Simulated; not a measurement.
A set of 12 reactions (redistribution), with CCSD(T)/CBS values in kJ/mol:

```
                                                                                             reaction      ΔE
`[F][Ge]([F])([Cl])[SeH]` + `N#[C][In]([Cl])[Cl]` → `[Cl][In]([Cl])[SeH]` + `N#[C][Ge]([F])([F])[Cl]`   -26.4
              `[GeH3][SiH2][GeH3]` + `C[S][SnH]([F])[Cl]` → `[F][SnH]([Cl])[GeH3]` + `CS[SiH2][GeH3]`   -18.1
          `F[Si]1(F)CO1` + `[NH2][Ti]([NH2])([OH])[OH]` → `N[Si]1(F)CO1` + `[NH2][Ti]([OH])([OH])[F]`   -38.3
                                          `F[CH2][InH2]` + `C=NC[SiH3]` → `C=[N][InH2]` + `FCC[SiH3]`   -66.9
                `CC[Se][Hf]([Cl])([Cl])[Cl]` + `COB(O)O` → `C[O][Hf]([Cl])([Cl])[Cl]` + `CC[Se]B(O)O`    17.7
                              `O[SiH2]CBr` + `FC[SiH2][AlH][Cl]` → `O[SiH2][AlH][Cl]` + `FC[SiH2]CBr`    40.8
                                                    `BN=CC` + `N=CB[SiH3]` → `BBC=N` + `C/C=N\[SiH3]`    76.0
                                        `N[SiH2]BF` + `[AlH2][CH2]CI` → `FBC[CH2][AlH2]` + `N[SiH2]I`  -169.4
                                 `F[Si]1(F)CO1` + `C#[C][AlH][OH]` → `O[Si]1(F)CO1` + `C#[C][AlH][F]`   -18.3
                            `N[SiH](N)[GeH3]` + `C=CCO[SiH3]` → `N[SiH](N)O[SiH3]` + `C=C[CH2][GeH3]`  -207.6
        `[SiH3][O][Cd][O][SiH3]` + `[F][Sn][O][SiH3]` → `[F][Cd][O][SiH3]` + `[SiH3][O][Sn][O][SiH3]`    11.2
              `[F][In]([F])[F]` + `C[SiH2][SiH](F)[SiH3]` → `[F][In]([F])[SiH3]` + `C[SiH2][SiH](F)F`  -177.2
```

Computed with an electronic-structure code on PBE0-D4/def2-TZVP structures; ΔE is electronic, products minus reactants. CCSD(T)/CBS adds triple-zeta CCSD(T) − MP2 to the extrapolated MP2 energy (def2 sets, frozen cores). Functionals use def2-TZVPP. B3LYP here is the variant with VWN-RPA as its local correlation; programs differ in this. def2 core potentials past Kr. For Br, Cd, Ge, Hf, I, In, Se, Sn, Ti outer-core shells are correlated without core-valence functions, which leaves a few kJ/mol of doubt a bond. Scalar relativity is left out up to krypton. One conformer a species, not always the lowest. Close contacts that the SMILES don't draw, and that count in the energies: H···Hf 2.67 Å in `CC[Se][Hf]([Cl])([Cl])[Cl]`; Al···F 2.02 Å in `FC[SiH2][AlH][Cl]`.

(1) Give the mean, mean absolute and largest difference (level minus CCSD(T)/CBS, kJ/mol) for: PBE-D4, PBE0-D4, ωB97M-V, B2PLYP, r2SCAN, PBE0, B3LYP, HF/def2-TZVPP, SCS-MP2/def2-TZVPP, CCSD/def2-TZVPP, SCS-MP2/def2-QZVPP, HF/CBS(def2), MP2/CBS(def2), CCSD/CBS(def2). (Estimate.)

The largest T1 diagnostic in the set is 0.024, for `[NH2][Ti]([NH2])([OH])[OH]` (customary mark 0.02).

CCSD(T)/CBS is a level of theory with its own doubt, and the functionals carry their triple-zeta basis error, so these figures describe this set and don't rank the functionals.

## Answers

(1) The calculation gave: 
| level | mean | mean absolute | largest |
| --- | --- | --- | --- |
| PBE-D4 | 3.8 | 8.7 | 27.7 |
| PBE0-D4 | 1.2 | 5.9 | 17.3 |
| ωB97M-V | -1.0 | 4.5 | -12.2 |
| B2PLYP | -0.6 | 3.9 | -8.5 |
| r2SCAN | -0.1 | 4.5 | -14.3 |
| PBE0 | 1.3 | 6.8 | 19.5 |
| B3LYP | 0.1 | 7.5 | 14.1 |
| HF/def2-TZVPP | -6.2 | 6.6 | -17.3 |
| SCS-MP2/def2-TZVPP | -1.3 | 2.8 | 7.6 |
| CCSD/def2-TZVPP | -0.4 | 2.3 | -4.5 |
| SCS-MP2/def2-QZVPP | -2.1 | 2.9 | -8.4 |
| HF/CBS(def2) | -6.4 | 6.6 | -18.7 |
| MP2/CBS(def2) | -3.0 | 4.4 | -12.3 |
| CCSD/CBS(def2) | -1.7 | 1.7 | -4.3 |

Wall-clock times of runs on species here (4 to 14 atoms): PBE-D4/def2-TZVPP single point (47 runs), 0.95 to 12 s each on 2 to 4 threads, plus one NVIDIA H100 GPU for 6 of the runs; B97M-V/def2-TZVPP single point (39 runs), 2.5 to 28 s each on 2 to 4 threads, plus one NVIDIA H100 GPU for 3 of the runs; wB97M-V/def2-TZVPP single point (47 runs), 2.9 to 46 s each on 2 to 4 threads, plus one NVIDIA H100 GPU for 6 of the runs; MP2/def2-QZVPP single point (45 runs), 3.1 to 45 s each on 2 to 4 threads, plus one NVIDIA H100 GPU for 8 of the runs; PBE0-D4/def2-TZVP relaxation (47 runs), 8.5 s to 2.4 min each on 2 to 4 threads, plus one NVIDIA H100 GPU for 8 of the runs; PBE0-D4/def2-TZVP vibrational analysis (37 runs), 24 s to 4 min each on 2 to 4 threads, plus one NVIDIA H100 GPU for 3 of the runs. They ran on various AMD EPYC, Arm Neoverse and Intel Xeon processors (where recorded). Some hosts and some GPUs were shared with other jobs. The program was a development build.
